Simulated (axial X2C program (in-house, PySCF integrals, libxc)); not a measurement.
## Ω levels of OPaO from open-shell CI on f(δφ)0 s1 f(π)0

Calculated with an axial X2C code built on PySCF integrals: two-component X2C with atomic mean-field Coulomb and Gaunt terms, basis O dyall-v3z, Pa dyall-v3z (cores contracted in-house). Orbitals come from Hartree–Fock averaged over the configuration Pa f(δφ)0 s1 f(π)0; CI then distributes these electrons over the f(δφ), s, f(π) shells of Pa.

O–Pa–O held linear, both bonds 1.778 Å (near the minimum of the configuration average).

Lowest levels of this model:

```tsv
Ω	energy (cm⁻¹)	g∥	configuration
1/2	0	2.00	100% s1
5/2	27046	4.22	100% f(δφ)1
3/2	28089	2.02	100% f(δφ)1
```

g∥ is the magnitude of 2⟨Lz + ge Sz⟩ for the +Ω component.

Question: From Ω and g∥ of the lowest level, whose 2⟨Lz + ge Sz⟩ is positive, find ⟨Sz⟩ and ⟨Lz⟩ (ge = 2.0023).

Answer: Ω = ⟨Lz⟩ + ⟨Sz⟩ = 1/2 and ⟨Lz⟩ + ge⟨Sz⟩ = 1.000, so ⟨Sz⟩ = 0.50 and ⟨Lz⟩ = 0.00.

Occupations of the active spinors in the lowest level by ω, shell by shell in order of energy: -7/2: 0.00; -5/2: 0.00 0.00; -3/2: 0.00 0.00; -1/2: 0.00 0.00; 1/2: 1.00 0.00; 3/2: 0.00 0.00; 5/2: 0.00 0.00; 7/2: 0.00. The leading determinant has weight 1.00 among 2.

This point took 5.1 s on 1 thread of Arm Neoverse V2, with other jobs on the host.

Dynamic correlation is missing, so gaps between terms are too wide and other configurations may lie lower; the lowest level listed is that of this model, not necessarily the ground state. At most 6 roots were kept for each Ω > 0 (twice that for Ω = 0) within 3.5 eV of the lowest, so higher up levels can be missing between those listed; levels with Ω > 0 are doubly degenerate and listed once, Ω = 0 levels singly. States that fill the shells left empty in the average are placed too high. The molecule was held linear; bending was not examined.
